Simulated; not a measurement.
Input (revPBE/def2-TZVPD):

Input:
```yaml
crystal:
  periodic: [false, false, false]
  atoms:
    - {symbol: Fe, position_ang: [-0.00000000, -0.00000000, -0.05817560]}
    - {symbol: H, position_ang: [0.00000000, 0.00000000, 1.51256555]}
basis:
  gaussian:
    orbitals: def2-TZVPD
hamiltonian:
  xc: {name: revPBE}
magnetization: {spin_polarized: true, initial_magnetization: 3}
output: {forces: true}
```

Output:

```
Functional definition: revPBE
integrals: 0.01 GiB planned
513 factors; their error is unknown
mean field: 0.15 GiB planned
mean field evaluation 1: about -34387.4375 eV, gradient 6.9e1 eV
mean field evaluation 2: about -34032.3983 eV, gradient 2.3e2 eV
mean field evaluation 4: about -34396.0357 eV, gradient 2.8e1 eV
mean field evaluation 8: about -34396.0356 eV, gradient 2.8e1 eV
mean field evaluation 16: about -34399.1896 eV, gradient 1.6e0 eV
mean field evaluation 32: about -34399.3651 eV, gradient 2.1e-2 eV
mean field evaluation 64: about -34399.3651 eV, gradient 2.6e-6 eV
mean field evaluation 96: about -34399.3384 eV, gradient 8.2e-3 eV
mean field evaluation 128: about -34399.3654 eV, gradient 1.4e-3 eV
mean field evaluation 160: about -34399.3607 eV, gradient 6.5e-2 eV
mean field evaluation 192: about -34399.3544 eV, gradient 7.1e-1 eV
mean field evaluation 224: about -34399.3617 eV, gradient 1.1e-1 eV
mean field evaluation 256: about -34399.3638 eV, gradient 1.0e-1 eV
mean field -34399.36509726 eV, -1264.1533505970 hartree, gradient 6.6e-10 eV, S^2 3.810386; 17 other end points of the search recorded, 0 dependent functions left out
the calculation of the forces begins
reference -34399.36513915 eV, -1264.1533521367 hartree; 15, 12 occupied and 42, 45 virtual orbitals, 513 factors
Total energy: -34399.36513915 eV, -1264.1533521367 hartree
Atom 0 at    -0.000000    -0.000000    -0.058176 Å, force    -0.000000    -0.000000    -0.049488 eV/Å
Atom 1 at     0.000000     0.000000     1.512566 Å, force     0.000000     0.000000     0.049488 eV/Å
Dipole moment:     0.000000    -0.000000    -0.536369 e Å
```

The spin state was set by rule; other spins were not relaxed.
